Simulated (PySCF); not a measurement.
Al2(mu-H)2(F)4 (Al2F4H2), SMILES [F][AlH][F].[F][AlH][F] (of the two monomers; the molecule is their bridged dimer), neutral, multiplicity 1.

The structure is a stationary point at PBE-D3(BJ)/def2-SVP. The isomer is the one that the SMILES or the coordinates give; other isomers of the formula were not compared.

Computed with PBE-D3(BJ)/def2-SVP (PySCF).

Frequencies are harmonic and unscaled.

```json
[
 {"mode": "1", "ν (cm⁻¹)": "55", "IR (km/mol)": "4.5", "moving atoms (share of kinetic energy)": "F 92 %"},
 {"mode": "2", "ν (cm⁻¹)": "83", "IR (km/mol)": "0.0", "moving atoms (share of kinetic energy)": "F 100 %"},
 {"mode": "3", "ν (cm⁻¹)": "151", "IR (km/mol)": "0.0", "moving atoms (share of kinetic energy)": "F 68 %, Al 32 %"},
 {"mode": "4", "ν (cm⁻¹)": "160", "IR (km/mol)": "0.0", "moving atoms (share of kinetic energy)": "F 96 %"},
 {"mode": "5", "ν (cm⁻¹)": "200", "IR (km/mol)": "0.0", "moving atoms (share of kinetic energy)": "Al 78 %, F 21 %"},
 {"mode": "6", "ν (cm⁻¹)": "227", "IR (km/mol)": "104.2", "moving atoms (share of kinetic energy)": "F 67 %, Al 32 %"},
 {"mode": "7", "ν (cm⁻¹)": "229", "IR (km/mol)": "87.3", "moving atoms (share of kinetic energy)": "Al 54 %, F 42 %"},
 {"mode": "8", "ν (cm⁻¹)": "383", "IR (km/mol)": "0.0", "moving atoms (share of kinetic energy)": "Al 57 %, F 43 %"},
 {"mode": "9", "ν (cm⁻¹)": "624", "IR (km/mol)": "0.0", "moving atoms (share of kinetic energy)": "H 98 %"},
 {"mode": "10", "ν (cm⁻¹)": "751", "IR (km/mol)": "141.5", "moving atoms (share of kinetic energy)": "F 76 %, Al 24 %"},
 {"mode": "11", "ν (cm⁻¹)": "796", "IR (km/mol)": "0.0", "moving atoms (share of kinetic energy)": "F 61 %, Al 38 %"},
 {"mode": "12", "ν (cm⁻¹)": "823", "IR (km/mol)": "34.1", "moving atoms (share of kinetic energy)": "H 84 %, F 14 %"},
 {"mode": "13", "ν (cm⁻¹)": "951", "IR (km/mol)": "0.0", "moving atoms (share of kinetic energy)": "Al 53 %, F 47 %"},
 {"mode": "14", "ν (cm⁻¹)": "979", "IR (km/mol)": "310.9", "moving atoms (share of kinetic energy)": "Al 51 %, F 36 %, H 13 %"},
 {"mode": "15", "ν (cm⁻¹)": "1298", "IR (km/mol)": "0.0", "moving atoms (share of kinetic energy)": "H 99 %"},
 {"mode": "16", "ν (cm⁻¹)": "1371", "IR (km/mol)": "354.8", "moving atoms (share of kinetic energy)": "H 95 %"},
 {"mode": "17", "ν (cm⁻¹)": "1486", "IR (km/mol)": "787.0", "moving atoms (share of kinetic energy)": "H 97 %"},
 {"mode": "18", "ν (cm⁻¹)": "1539", "IR (km/mol)": "0.0", "moving atoms (share of kinetic energy)": "H 99 %"}
]
```
